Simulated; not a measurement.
A made-up structure of CH₃SSi₂ (charge -1), closed shell:

S1  (1.368, 0.384, 0.684)
C2  (-0.008, -0.820, 0.520)
Si3  (-0.465, -2.406, 0.560)
Si4  (-0.657, 0.732, -0.308)
H5  (2.440, -0.035, -0.041)
H6  (-1.571, 1.734, 0.336)
H7  (-1.232, 0.459, -1.668)
(Å)

It is relaxed with PBE-D4/def2-SVPD and then PBE0-D4/def2-TZVPD. Atoms count as bonded within 1.22 times the sum of their covalent radii (H–H: 0.88 Å). The end point is not checked to be a true minimum.

(1) Does its bonding change? (A judgement: the text doesn't fix the answer.)

Results:

(1) Computed: Yes. Formed: Si3–Si4; broken: S1–Si4.

Where it ends: The first stage lowers the energy by 3.43 eV in 18 steps. It ends as CH₃SSi₂ ([SH][C]1[Si][SiH2]1), total charge -1:
```xyz
7
angstrom
S 1.9536 0.4157 0.2957
C 0.3903 -0.3031 0.1819
Si -0.5381 -1.7950 0.4141
Si -1.2613 0.2696 -0.3131
H 2.6895 -0.6338 0.7397
H -1.9063 1.3636 0.5048
H -1.4531 0.7320 -1.7384
```

Labels in which every atom is bracketed show which atoms are joined, not bond orders.

For scale, one of the runs: PBE0-D4/def2-TZVPD relaxation, 196 basis functions, launched by `dft run in.yaml --threads 2 --pin off --events-out ev --progress --plain --max-ram 4352MiB`. The run took about 47 s on 2 CPU threads of an Arm Neoverse V1 (shared host).
